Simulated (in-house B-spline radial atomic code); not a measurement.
Configurations of At6+, with energies counted from [Xe] 4f14 5d10 6s1. Computed with a radial B-spline atomic code at the basis-set limit: Dirac-Hartree-Fock, average of configuration, Fermi nucleus of rms radius 5.53912 fm. Energies include first-order Breit, QED and recoil terms.

Occupations are held fixed; configurations that lie above the ionisation limit could autoionise.

```tsv
configuration	E - E(ref) (eV)	highest orbital	its <r> (bohr)
[Xe] 4f14 (5d3/2)3 (5d5/2)6 6s1 (6g7/2)1	100.31	6g7/2	6.087
[Xe] 4f14 (5d3/2)3 (5d5/2)6 6s1 (10g9/2)1	112.36	10g9/2	19.59
[Xe] (4f5/2)6 (4f7/2)7 5d10 6s1 (6p1/2)1	205.59	6p1/2	1.896
[Xe] (4f5/2)5 (4f7/2)8 5d10 6s1 (7p1/2)1	246.64	7p1/2	3.513
[Kr] (4d3/2)4 (4d5/2)5 4f14 5s2 5p6 5d10 6s1 (7g7/2)1	571.08	7g7/2	8.808
[Kr] (4d3/2)4 (4d5/2)5 4f14 5s2 5p6 5d10 6s1 (10g7/2)1	578.16	10g7/2	19.59
```

(1) Order these further configurations by energy, lowest first.
A. [Xe] (4f5/2)5 (4f7/2)8 5d10 6s1 (7f7/2)1
B. [Xe] 4f14 5d10 (7f5/2)1
C. [Xe] 4f14 (5d3/2)3 (5d5/2)6 6s1 (8g9/2)1
D. [Kr] 4d10 4f14 5s2 (5p1/2)2 (5p3/2)3 5d10 (5f7/2)1 6s1
E. [Kr] 4d10 4f14 5s2 (5p1/2)1 (5p3/2)4 5d10 6s1 (10f5/2)1

(2) How far above the reference does [Xe] (4f5/2)5 (4f7/2)8 5d10 6s1 (9p1/2)1 lie?

Answers

(1) B (64.478 eV), C (108.53 eV), D (145.22 eV), E (217.72 eV), A (265.82 eV).

(2) 268.95 eV; its least bound orbital is 9p1/2 with <r> = 7.927 bohr.

Timing: 13 timed runs behind this took 1.5 to 2.3 s of wall time each (median 1.7 s), on one thread (processor not recorded).
